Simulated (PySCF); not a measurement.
C₄H₃BrS.
SMILES: `Brc1ccsc1`

Method: LC-wPBE/6-31G* geometry optimisation, gas phase in PySCF 2.14.0.

Take the most abundant isotopes and a rigid rotor. 

(1) Give the principal moments of inertia and the rotational constants in MHz.

(2) What kind of rotor is it?

(3) What does the inertial defect say?

(4) Give the coordinates in the principal-axis frame, origin at the centre of mass.

(5) Predict some low-J microwave lines.

(6) Estimate the classical rotational partition function at 25 K, 100 K and 200 K.

Answers

(1) Ia = 70.52, Ib = 537.81, Ic = 608.32 u·Å²; 505379 MHz·u·Å²/I gives A = 7166, B = 939.7, C = 830.8 MHz.

(2) A near-prolate asymmetric top; Ray's κ = -0.966.

(3) Planar: Δ = Ic − Ia − Ib = 0.00 u·Å². For a rigid frame Δ = −2 Σ m c², so it vanishes when all atoms lie in the ab plane; here none is more than 0.01 Å from it.

(4) The sense of each axis is arbitrary; atoms in the order of the calculation.
```json
{"atom": "Br1", "mass (u)": "78.918", "a (Å)": "1.729", "b (Å)": "0.049", "c (Å)": "-0.001"}
{"atom": "C2", "mass (u)": "12.000", "a (Å)": "-0.138", "b (Å)": "-0.075", "c (Å)": "0.004"}
{"atom": "C3", "mass (u)": "12.000", "a (Å)": "-0.831", "b (Å)": "-1.320", "c (Å)": "0.002"}
{"atom": "C4", "mass (u)": "12.000", "a (Å)": "-2.176", "b (Å)": "-1.137", "c (Å)": "-0.001"}
{"atom": "S5", "mass (u)": "31.972", "a (Å)": "-2.600", "b (Å)": "0.519", "c (Å)": "-0.002"}
{"atom": "C6", "mass (u)": "12.000", "a (Å)": "-0.962", "b (Å)": "1.003", "c (Å)": "0.003"}
{"atom": "H7", "mass (u)": "1.008", "a (Å)": "-0.340", "b (Å)": "-2.285", "c (Å)": "0.001"}
{"atom": "H8", "mass (u)": "1.008", "a (Å)": "-2.944", "b (Å)": "-1.899", "c (Å)": "-0.002"}
{"atom": "H9", "mass (u)": "1.008", "a (Å)": "-0.685", "b (Å)": "2.048", "c (Å)": "0.004"}
```

(5) The dipole components are |μa| = 1.26 D, |μb| = 0.45 D, |μc| = 0.00 D; the mirror of this Cs structure is the ab plane, so μc vanishes by symmetry and there are no c-type lines. The squared components, which scale the intensities, stand as 1.00 : 0.13 (a : b). Some lines, for components of 0.1 D or more:

```csv
type,branch,"J(Ka,Kc)",MHz,lower level (cm⁻¹)
a,R,"1(0,1) ← 0(0,0)",1770,0.000
a,R,"2(1,2) ← 1(1,1)",3432,0.267
a,R,"2(0,2) ← 1(0,1)",3540,0.059
a,R,"2(1,1) ← 1(1,0)",3650,0.270
b,Q,"1(1,0) ← 1(0,1)",6336,0.059
b,R,"1(1,1) ← 0(0,0)",7997,0.000
b,R,"2(1,2) ← 1(0,1)",9659,0.059
b,Q,"2(2,1) ← 2(1,2)",19007,0.381
b,R,"2(2,1) ← 1(1,0)",22330,0.270
b,R,"2(2,0) ← 1(1,1)",22441,0.267
b,R,"3(2,2) ← 2(1,1)",23992,0.392
b,Q,"3(3,1) ← 3(2,2)",31407,1.192
b,R,"3(3,0) ← 2(2,1)",36719,1.015
```

(6) Point group Cs, symmetry number σ = 1; q = (√π/σ)·√((kT/h)³/(ABC)), k/h = 20836.6 MHz/K: 8910 at 25 K, 71300 at 100 K, 202000 at 200 K.

Whether it is a minimum is left open (no frequencies). No vibrational averaging or centrifugal distortion is included, and the geometry carries the error of its method. Quadrupole hyperfine structure (79Br) is left out.

Hardware: one thread of an Intel Xeon at 2.50 GHz, on a shared host. Cost: 2.6 min wall, 2.3 min CPU, 0.60 GiB resident at most. This is the geometry optimisation.
